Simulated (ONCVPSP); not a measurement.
## Scattering properties, ONCV potential for As

arsenic (As), optimised norm-conserving Vanderbilt (ONCV), made with ONCVPSP 4.0.1 (PBEsol, scalar-relativistic). Core [Ar] 3d10, reference 4s2 4p3. Waves: 4s: rc 1.60 bohr, ncon 3, nbas 6, qcut 3.7 1/bohr, 3 projectors, debl 0.6 Ha; 4p: rc 1.65 bohr, ncon 3, nbas 7, qcut 4.7 1/bohr, 2 projectors, debl 3.6 Ha; d scattering state at 0.1 Ha: rc 1.60 bohr, ncon 3, nbas 8, qcut 6.6 1/bohr, 2 projectors, debl 3.2 Ha. Local part: polynomial inside 1.30 bohr (lpopt 2, dvloc0 2 Ha). Core correction: Teter function, fcfact 5.75, rcfact 1.1.

The phase is arctan(r·R′/R) of the radial function R(r), unwrapped; energies in Ha, scanned from -2 to 5 Ha. A pole is an energy at which the radial function vanishes at the test radius. The pseudo phase is shifted by a multiple of π to meet the all-electron one at the reference energy, and phase errors are pseudo minus all-electron; the curves can meet again beyond the range given. Levels narrower than the energy grid can be missing from the lists of poles.

Question: For each channel, where are the poles, and over which energies does the pseudopotential scatter like the atom?

Answer:

| channel | radius (bohr) | reference energy (Ha) | poles, all-electron | poles, pseudo | unbroken range about the reference energy with phases within 0.05 rad | phase error 1 Ha above the reference energy (rad) |
| --- | --- | --- | --- | --- | --- | --- |
| s | 1.62 | -0.53 | 2.46 | 2.45 | the whole range | +0.000 |
| p | 1.67 | -0.19 | 3.06 | 3.06 | the whole range | -0.001 |
| d | 1.62 | 0.10 | -1.37, 4.89 | 0.62 | -0.5 to 0.4 | -2.762 |

Note: ghosts flagged at negative energy: s at -311.1 eV; GHOST(+) flagged for d at 17.3 eV, s at 209.4 eV. A true bound ghost makes a file unfit for plane-wave use.

Phases in the d channel:

| E (Ha) | all-electron | pseudo |
| --- | --- | --- |
| -1.98 | 0.901 | -1.880 |
| -1.80 | 0.569 | -1.893 |
| -1.62 | -0.611 | -1.906 |
| -1.44 | -1.448 | -1.922 |
| -1.26 | -1.685 | -1.940 |
| -1.08 | -1.798 | -1.960 |
| -0.90 | -1.873 | -1.984 |
| -0.72 | -1.935 | -2.012 |
| -0.54 | -1.994 | -2.046 |
| -0.36 | -2.055 | -2.087 |
| -0.18 | -2.123 | -2.138 |
| 0.00 | -2.203 | -2.206 |
| 0.18 | -2.300 | -2.303 |
| 0.36 | -2.422 | -2.470 |
| 0.54 | -2.577 | -3.181 |
| 0.72 | -2.773 | -5.365 |
| 0.90 | -3.011 | -5.730 |
| 1.08 | -3.274 | -6.032 |
| 1.26 | -3.532 | -6.350 |
| 1.44 | -3.756 | -6.658 |
| 1.62 | -3.936 | -6.917 |
| 1.80 | -4.076 | -7.116 |
| 1.98 | -4.185 | -7.265 |
| 2.16 | -4.271 | -7.375 |
| 2.34 | -4.339 | -7.459 |
| 2.52 | -4.395 | -7.525 |
| 2.70 | -4.441 | -7.577 |
| 2.88 | -4.480 | -7.620 |
| 3.06 | -4.514 | -7.655 |
| 3.24 | -4.543 | -7.685 |
| 3.42 | -4.569 | -7.710 |
| 3.60 | -4.591 | -7.732 |
| 3.78 | -4.612 | -7.752 |
| 3.96 | -4.631 | -7.769 |
| 4.14 | -4.649 | -7.784 |
| 4.32 | -4.665 | -7.798 |
| 4.50 | -4.681 | -7.811 |
| 4.68 | -4.696 | -7.822 |
| 4.86 | -4.710 | -7.833 |

The ONCVPSP run behind this took 5.8 s of wall time on one thread (processor not recorded).
